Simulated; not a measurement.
Reactions of C$_{2}$H$_{5}$ClOSi, SMILES `OC([SiH3])=CCl`.

Program: an electronic-structure code. Geometries: PBE0-D4/def2-TZVP. ΔE: electronic, gas phase. CBS: MP2 limit from def2 TZ/QZ plus the TZ coupled-cluster correction, frozen cores. This one scheme is used for every species, atoms too. Double bonds are as drawn, so ΔE can hold a change between cis and trans. No spin–orbit coupling; open shells (•) take unrestricted orbitals. Spin–orbit coupling would lower the free atoms: a little for C, Cl, O, Si. def2 core potentials past Kr. Bonds to Sb, Sn are less sure, by a few kJ/mol each and by 10 to 20 or more in all where they break to atoms, as the def2 sets lack core-valence functions. One conformer a species, not always the lowest.

Task: Order these by ΔE at CCSD(T)/CBS, lowest first. (Estimate.)
A. `O/C([SiH3])=C\Cl` → `O/C=C/[SiH2]Cl`
B. `O/C([SiH3])=C\Cl` + `[CH3][Sb]([NH2])[OH]` → `[CH3][Sb]([NH2])[SiH3]` + `OC(O)=CCl`
C. `O/C([SiH3])=C\Cl` + `B[CH2][SnH3]` → `[SiH3]B[CH2][SnH3]` + `O/C=C\Cl`
D. `O/C([SiH3])=C\Cl` + `C=N` → `C=N/C([SiH3])=C\Cl` + H₂O
E. `O/C([SiH3])=C\Cl` + NH₃ → `N[SiH3]` + `O/C=C\Cl`
F. `O/C([SiH3])=C\Cl` → `C=C(Cl)O[SiH3]`
G. `O/C([SiH3])=C\Cl` + H₂ → `C=C(O)[SiH3]` + HCl
H. `O/C([SiH3])=C\Cl` → 2 C• + Cl• + 5 H• + O• + Si•

Result: A (-161.0 kJ/mol), F (-79.1 kJ/mol), G (-59.2 kJ/mol), E (-40.6 kJ/mol), D (-23.8 kJ/mol), C (+9.3 kJ/mol), B (+59.7 kJ/mol), H (+3592.5 kJ/mol).

Largest T1 diagnostic: 0.014, for `[CH3][Sb]([NH2])[OH]`.

Wall times of runs on species here (2 to 13 atoms): PBE0-D4/def2-TZVP relaxation (17 runs), 0.15 to 99 s each; PBE0-D4/def2-TZVP vibrational analysis (12 runs), 0.15 s to 3.9 min each. They ran on 2 to 4 threads of various AMD EPYC, Arm Neoverse and Intel Xeon processors (where recorded). Some hosts were shared, and the program was a development build.
